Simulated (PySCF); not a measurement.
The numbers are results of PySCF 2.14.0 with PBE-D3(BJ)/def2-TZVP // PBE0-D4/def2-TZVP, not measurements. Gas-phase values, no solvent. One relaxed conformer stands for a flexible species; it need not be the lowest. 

Reference species (SMILES): `C=N[SiH2]N` (neutral, multiplicity 1).

```
Quantity     Value
--------  --------
LUMO      -1.91 eV
HOMO      -5.56 eV
```

Changed species: `N/C=[SiH]\N`.

Task: Predict the effect on the LUMO and HOMO.

Result: the LUMO rises by 0.20 eV, to -1.71 eV; the HOMO rises by 1.48 eV, to -4.08 eV.
